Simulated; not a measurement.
Values are calculated unless marked as measured or tabulated.
Task: Neutral roentgenium, [Rn] 5f14 6d10 7s1. Level of theory: non-relativistic Kohn-Sham, LDA (Slater exchange, Perdew-Wang correlation), spin-polarised, spherical densities, point nucleus (a radial shooting solver on a logarithmic mesh with Libxc functionals). Every spin shell is full or empty, so the densities are truly spherical. Functionals are evaluated on that one density, not self-consistently. Rank these exchange functionals by their error against the exact value of the orbitals, and give that value: LDA, PBE, PBEsol, RPBE, PW91, PW86, OPTX, SOGGA, EV93, TPSS, revTPSS, r2SCAN, MS2, TASK, MVS.

Result: Exact: -586.797 hartree. From best to worst, with 100 (|E| - |E exact|)/|E exact| (equal figures are ties): MVS 0.00, PW91 +0.01, RPBE -0.26, r2SCAN -0.27, PBE -0.35, PW86 -0.52, TPSS -0.52, EV93 -0.61, MS2 -0.70, revTPSS -0.89, PBEsol -1.59, SOGGA -1.60, TASK -1.61, OPTX +2.25, LDA -3.29.

The calculation behind this took 0.49 s on one thread (processor not recorded).
